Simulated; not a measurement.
Species: neutral protactinium. Configuration: [Rn] 5f2 6d1 7s2.

Method: Dirac Kohn-Sham, exchange-only PBE, spin-unpolarised, spherical densities, finite nucleus; open shells fill j = l - 1/2 first; Fermi nuclear charge, rms radius 5.6995 fm; computed with a radial shooting solver on a logarithmic mesh with Libxc functionals.

Energy parts (hartree):
| part | energy |
|---|---|
| total | -27280.8216 |
| kinetic | 33179.8252 |
| electron-nucleus | -70198.3625 |
| Hartree | 10200.9336 |
| exchange | -463.2179 |

Orbitals (lengths in bohr, moments of r in powers of bohr; <r^-3> diverges for s and p1/2; r(max) is where P^2 peaks):
orbital	occ.	eigenvalue (hartree)	<r^-3>	r(max)	<r>
1s1/2	2	-4139.042	-	0.008290	0.01388
2s1/2	2	-769.8233	-	0.04938	0.05750
2p1/2	2	-742.7701	-	0.03532	0.04660
2p3/2	4	-609.5498	33960	0.04413	0.05669
3s1/2	2	-193.5225	-	0.1393	0.1497
3p1/2	2	-181.0651	-	0.1290	0.1406
3p3/2	4	-150.4632	8381	0.1465	0.1588
3d3/2	4	-130.3852	1490	0.1128	0.1370
3d5/2	6	-124.1379	1154	0.1174	0.1424
4s1/2	2	-48.87392	-	0.3103	0.3258
4p1/2	2	-43.25017	-	0.3062	0.3243
4p3/2	4	-35.31767	2195	0.3404	0.3605
4d3/2	4	-26.26444	364.9	0.3284	0.3579
4d5/2	6	-24.80072	275.1	0.3383	0.3689
4f5/2	6	-12.91370	67.24	0.2887	0.3597
4f7/2	8	-12.53643	63.02	0.2930	0.3652
5s1/2	2	-10.70827	-	0.6476	0.6831
5p1/2	2	-8.54220	-	0.6672	0.7118
5p3/2	4	-6.69643	508.7	0.7391	0.7911
5d3/2	4	-3.51546	69.03	0.8028	0.8919
5d5/2	6	-3.24344	51.32	0.8267	0.9205
6s1/2	2	-1.62369	-	1.388	1.515
6p1/2	2	-1.00606	-	1.518	1.701
6p3/2	4	-0.70851	78.46	1.714	1.944
7s1/2	2	-0.12807	-	3.592	4.273
6d3/2	1	-0.06785	4.198	2.439	3.375
5f5/2	2	-0.05409	4.778	1.107	1.627
6d5/2	0	-0.05227	2.805	2.579	3.665
5f7/2	0	-0.02913	4.272	1.131	1.714

The highest occupied level is 5f5/2 at -1.472 eV. The density falls to 0.001 e/bohr^3 at r = 5.46 bohr. The electron density at the nucleus is 5.723e+06 e/bohr^3. For comparison, the ionisation energy in NIST's Atomic Spectra Database is 5.9 eV (semi-empirical). In exact Kohn-Sham theory the highest level is minus the ionisation energy, but local and semilocal functionals leave it too shallow, through self-interaction and a potential that decays too fast; potentials with the right tail come closer. Summed over all electrons, <r^2> = 110.8 bohr^2, which gives a Langevin (diamagnetic) susceptibility term of -87.8 x 10^-6 cm^3/mol.

Beside tabulated values, note that spin-unpolarised runs miss the spin-polarisation part of the exchange energy of open shells.

Run time: the run behind this took 3.8 s of wall time on one thread (processor not recorded).
